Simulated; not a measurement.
Isolated molecules relaxed with PBE0-D4/def2-TZVP; ΔE leaves out vibrations. CCSD(T)/CBS is the MP2 limit (def2-TZVPP, def2-QZVPP) plus CCSD(T) − MP2 in def2-TZVPP, frozen cores. DFT in def2-TZVPP. B3LYP here is the variant with VWN-RPA as its local correlation; programs differ in this. def2 core potentials past Kr. For I outer-core shells are correlated without core-valence functions, which leaves a few kJ/mol of doubt a bond. Each species was taken in one conformer, which may not be the lowest.

Consider the formal exchange of groups at a C–C bond: `CCCI` + `C=[C](N)[AlH2]` → `C/C=[C](\N)[AlH2]` + `CCI`.

```
             level  ΔE (kJ/mol)
           ωB97X-V         -8.0
            r2SCAN        -11.0
             B3LYP        -10.5
SCS-MP2/def2-QZVPP         -8.1
```

(1) What does CCSD(T)/CBS give? (Best estimate.)

Largest T1 diagnostic among the species: 0.012.

## Answers

(1) The calculation gave: -7.5 kJ/mol. The listed levels differ from it by -0.5, -3.5, -3.0, -0.6 kJ/mol.

CCSD(T)/CBS has its own doubt, a few kJ/mol and more with outer-core shells, so smaller differences from it don't rank the levels.

Wall times of runs on species here (8 to 13 atoms): PBE0-D4/def2-TZVPP single point (4 runs), 1.5 to 3.4 s each; PBE0-D4/def2-TZVP vibrational analysis (3 runs), 51 s to 3.2 min each. They ran on 2 to 4 threads of Arm Neoverse V1 or Arm Neoverse V2 (where recorded). Some hosts were shared with other jobs. The program was a development build.
